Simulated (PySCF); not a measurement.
Field gradients from PBE0/pcSseg-1 densities (PySCF, non-relativistic) at GFN2-xTB geometries, isolated species, one conformer each; χzz is the principal value of largest magnitude, with Q(35Cl) = −0.0817 b. GFN2-xTB bond lengths can be off by several hundredths of an ångström, more for odd bonds, and the gradients follow them. With so small a basis the couplings can be 20 % off.

(1) These 35Cl couplings (χzz in MHz, η) are listed in rising order: (-78.03, 0.01); (-73.05, 0.06); (-39.28, 0.03). Assign them to: the silicon-bound chlorine of `Cl[Si@@H]1CC=CCC1`; the chlorine on a fluorinated carbon of `C=C[C@](C)(F)Cl`; the alkyl chlorine of `C[C@H]1C=C1[SiH2]CCl`.

Answers

(1) -78.03 MHz, η 0.01: the alkyl chlorine of `C[C@H]1C=C1[SiH2]CCl`; -73.05 MHz, η 0.06: the chlorine on a fluorinated carbon of `C=C[C@](C)(F)Cl`; -39.28 MHz, η 0.03: the silicon-bound chlorine of `Cl[Si@@H]1CC=CCC1`.

All sites together:

```
nucleus                                                     site  Vzz (au)     η  χzz (MHz)
   35Cl          the silicon-bound chlorine of Cl[Si@@H]1CC=CCC1     2.046  0.03     -39.28
   35Cl  the chlorine on a fluorinated carbon of C=C[C@](C)(F)Cl     3.805  0.06     -73.05
   35Cl               the alkyl chlorine of C[C@H]1C=C1[SiH2]CCl     4.065  0.01     -78.03
```

Timing: 3 timed runs behind this (PBE0/pcSseg-1 NMR shielding; inputs of 12 to 16 atoms) took 20 to 61 s of wall time each, on one thread of Arm Neoverse N1 or Arm Neoverse V1. The hosts were shared with other jobs, which can slow a run.
